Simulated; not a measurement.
The numbers below are computed, except where a source is named.
Task: Coulomb parameter of the 3d shell of the vanadium ion V2+ in the model configuration [Ar] 3d2 4s1, as a second difference U = [E(n + 0.25) + E(n - 0.25) - 2 E(n)] / (0.25)^2 with all orbitals relaxed. "Bare": the charge of the atom changes with n. "Screened": the 4s shell takes up the change at fixed total charge, which measures U(3d,3d) + U(4s,4s) - 2 U(3d,4s). Code: a radial shooting solver on a logarithmic mesh with Libxc functionals. Model: scalar-relativistic Kohn-Sham, r2SCAN, spin-unpolarised, spherical densities, finite nucleus; meta-GGA in the generalised Kohn-Sham scheme; Fermi nuclear charge, rms radius 3.6002 fm. Estimate both.

Result: U(bare) = 15.501 eV, U(screened by 4s) = 3.180 eV, against the Slater integral F0(3d,3d) = 20.606 eV with frozen orbitals.

Run times: 5 timed runs behind this took 0.08 to 0.09 s of wall time each (median 0.09 s), on one thread (processor not recorded).
